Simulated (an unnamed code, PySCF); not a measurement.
HF/3-21G against CCSD(T) for [CH4N]−. Each level is taken at its own relaxed geometries (PySCF for HF/3-21G; the unnamed code for the rest; where no basis is named, def2-TZVPD; correlated levels with the program's default frozen cores; DFT functionals carry a dispersion term only where D3 is named; B3LYP without a tag has the VWN-RPA local term).

The structure compared is the lowest at CCSD(T) among those that both levels reach and that pass the checks made (modes over 15 cm⁻¹, clear bonding, no singlet with degenerate open orbitals and, where defined, T1 under 0.022 for singlets or 0.03 for open shells and <S²> within 0.1 of the pure value). Its geometry at CCSD(T):

```xyz
6

C     -0.3308    -0.0210    -0.0078
N      0.9983    -0.4439    -0.3804
H     -0.6020    -0.0776     1.0869
H     -1.0770    -0.6709    -0.5052
H     -0.6393     1.0257    -0.2986
H      1.6510     0.1878     0.1050
```
Charge -1, spin multiplicity 1.

```json
[
 {"quantity": "mean C–H bond of the singlet (Å)", "HF/3-21G": "[?]", "B3LYP/6-31G*": "1.144", "r2SCANh": "1.125", "CAM-B3LYP": "1.119", "MP2/6-31G*": "1.132", "MP2": "1.117", "CCSD(T)": "1.122"},
 {"quantity": "mean N–C bond of the singlet (Å)", "HF/3-21G": "[?]", "B3LYP/6-31G*": "1.412", "r2SCANh": "1.420", "CAM-B3LYP": "1.425", "MP2/6-31G*": "1.423", "MP2": "1.438", "CCSD(T)": "1.444"},
 {"quantity": "mean N–H bond of the singlet (Å)", "HF/3-21G": "[?]", "B3LYP/6-31G*": "1.040", "r2SCANh": "1.023", "CAM-B3LYP": "1.021", "MP2/6-31G*": "1.036", "MP2": "1.026", "CCSD(T)": "1.030"},
 {"quantity": "highest mode of the singlet (cm⁻¹)", "HF/3-21G": "[?]", "B3LYP/6-31G*": "3161", "r2SCANh": "3356", "CAM-B3LYP": "3383", "MP2/6-31G*": "3283", "MP2": "3380", "CCSD(T)": "3288"},
 {"quantity": "harmonic zero-point energy of the singlet (kcal/mol)", "HF/3-21G": "[?]", "B3LYP/6-31G*": "28.96", "r2SCANh": "29.24", "CAM-B3LYP": "29.59", "MP2/6-31G*": "30.25", "MP2": "29.85", "CCSD(T)": "29.36"}
]
```

Task: Estimate the withheld HF/3-21G values from the levels shown.

Result: 
- mean C–H bond of the singlet (Å), HF/3-21G: 1.116
- mean N–C bond of the singlet (Å), HF/3-21G: 1.464
- mean N–H bond of the singlet (Å), HF/3-21G: 1.046
- highest mode of the singlet (cm⁻¹), HF/3-21G: 3096
- harmonic zero-point energy of the singlet (kcal/mol), HF/3-21G: 30.98

HF/3-21G − CCSD(T): mean C–H bond of the singlet (Å) -0.006; mean N–C bond of the singlet (Å) +0.021; mean N–H bond of the singlet (Å) +0.016; highest mode of the singlet (cm⁻¹) -192; harmonic zero-point energy of the singlet (kcal/mol) +1.62.

Singlets are restricted at HF/3-21G, MP2/6-31G*, MP2, CCSD(T). Singlets are unrestricted at B3LYP/6-31G*, r2SCANh, CAM-B3LYP. CCSD(T) started from a stationary point reached with r2SCANh/def2-TZVPD; MP2 started from a stationary point reached with r2SCANh/def2-TZVPD. Only some starts were tried; other isomers or loose complexes may lie lower. Multiplicity 3 is left out (unconverged or unlike at the two levels, or too high above the lowest end found). Modes are matched by rank, not by symmetry. 

CCSD(T) is a level with limits of its own, so these are differences from it and not errors. Differences are taken before rounding.
Bonds are judged by distance (1.2 times the sum of covalent radii, 1.32 for bridging hydrogen, 1.5 where pieces are held stiffly; atoms across a flat four-ring of two O, N, S or halogen bridges, and doubly bridged s-block atoms, are not joined).
